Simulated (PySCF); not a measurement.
# Where the electron goes

Species: C₆H₁₂P (charge +1).
Cartesian coordinates in Å at the GFN2-xTB level; atoms count from 1:
```xyz
19
C6H12P angstrom
C     -0.311    1.890    0.851
C     -1.048    0.908    0.348
C     -2.420    0.507    0.781
P     -0.421   -0.102   -1.024
C      0.231   -1.731   -0.594
C      1.260   -0.788   -1.222
C      2.399   -0.276   -0.386
H     -0.673    2.478    1.678
H      0.663    2.148    0.470
H     -2.764    1.153    1.584
H     -2.432   -0.526    1.132
H     -3.124    0.584   -0.049
H     -1.265   -0.228   -2.104
H     -0.088   -2.592   -1.168
H      0.363   -1.940    0.462
H      1.523   -0.989   -2.258
H      2.084   -0.062    0.634
H      2.841    0.618   -0.821
H      3.172   -1.042   -0.345
```

Level of theory: TDDFT PBE0/def2-SVPD, vertical, gas phase, core orbitals frozen in the response in PySCF.

Kohn–Sham orbitals with the atoms that hold most of them (Löwdin shares over 4%, at most four atoms; ? is withheld):

| orbital | ε (eV) | atoms |
| --- | --- | --- |
| HOMO-3 | -14.72 | C1 15%, C2 13%, P4 13%, C3 10% |
| HOMO-2 | -13.93 | C5 27%, P4 15%, C6 14%, C7 10% |
| HOMO-1 | -13.38 | P4 26%, C6 21%, C7 11%, C5 9% |
| HOMO | -12.46 | ? |
| LUMO | ? | ? |
| LUMO+1 | -5.02 | P4 23%, C2 20%, C6 17%, C1 16% |
| LUMO+2 | -3.75 | P4 32%, C2 14%, H13 11%, C5 11% |

Which atoms hold the HOMO, and with what shares?

C2 (bonded to 2 C and P) 31%; C1 (bonded to C and 2 H) 31%; C3 (bonded to C and 3 H) 8%; P4 (bonded to 3 C and H) 7%. By element: carbon 70% or more, phosphorus 7%.

Give the leading atoms of the LUMO.

P4 (bonded to 3 C and H) 25%; C1 (bonded to C and 2 H) 21%; C2 (bonded to 2 C and P) 16%; C5 (bonded to C, P and 2 H) 8%. By element: carbon 45% or more, phosphorus 25%.

What is the LUMO energy, and the HOMO–LUMO gap?

ε(LUMO) = -5.53 eV; the gap is 6.94 eV (0.2550 hartree).

The HOMO–LUMO gap is 6.94 eV. Where does the response calculation put the lowest singlet, and from which orbitals?

S1 is at 5.84 eV (f = 0.040), 1.10 eV below the gap, made of HOMO→LUMO (64%), HOMO→LUMO+1 (34%). 

Next come S2 at 6.51 eV (f 0.105), HOMO-1→LUMO (44%), HOMO→LUMO+1 (32%), HOMO→LUMO (16%); S3 at 6.81 eV (f 0.109), HOMO-1→LUMO (39%), HOMO→LUMO+1 (22%), HOMO-2→LUMO (14%); S4 at 7.10 eV (f 0.070), HOMO-2→LUMO (44%), HOMO-1→LUMO+1 (42%); S5 at 7.34 eV (f 0.0053), HOMO→LUMO+2 (86%).

Löwdin shares depend on the basis, the more so with diffuse functions.

One conformer stands for the species.

Timing: the TDDFT PBE0/def2-SVPD run behind this (19 atoms in its input) needed 52 s of wall time on one thread (processor not recorded).
